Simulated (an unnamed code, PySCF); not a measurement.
The PySCF input:
```python
from pyscf import gto, scf, dft

mol = gto.Mole()
mol.atom = '''
    C    -1.428612    0.330961    0.086486
    S     0.217710   -0.492669   -0.169667
    O     1.290266    0.557391    0.224898
    H    -1.540656    0.620627    1.130924
    H    -2.188464   -0.397162   -0.187455
    H    -1.504687    1.214335   -0.546896
'''
mol.basis = 'sto-3g'
mol.charge = -1
mol.spin = 0
mol.verbose = 4
mol.build()

mf = dft.RKS(mol)
mf.xc = 'wb97x'
mf.grids.atom_grid = (99, 590)
mf.grids.prune = None
mf.kernel()
```

### Question
Convert this to an input for the unnamed code.

### Answer
This is not unique; one that fits is 
Unnamed-code input:
```yaml
crystal:
  periodic: [false, false, false]
  atoms:
    - {symbol: C, position_ang: [-1.42861243, 0.33096091, 0.08648613]}
    - {symbol: S, position_ang: [0.21770956, -0.49266855, -0.16966695]}
    - {symbol: O, position_ang: [1.29026611, 0.55739148, 0.22489772]}
    - {symbol: H, position_ang: [-1.54065635, 0.62062658, 1.13092353]}
    - {symbol: H, position_ang: [-2.18846385, -0.39716180, -0.18745496]}
    - {symbol: H, position_ang: [-1.50468712, 1.21433476, -0.54689589]}
basis:
  gaussian:
    orbitals: STO-3G
hamiltonian:
  xc: {name: wB97X}
total_charge: -1
accuracy: high
```

Both were run: PySCF gave -507.101574 Eh and the unnamed code -507.101572 Eh, 0.002 mEh apart.
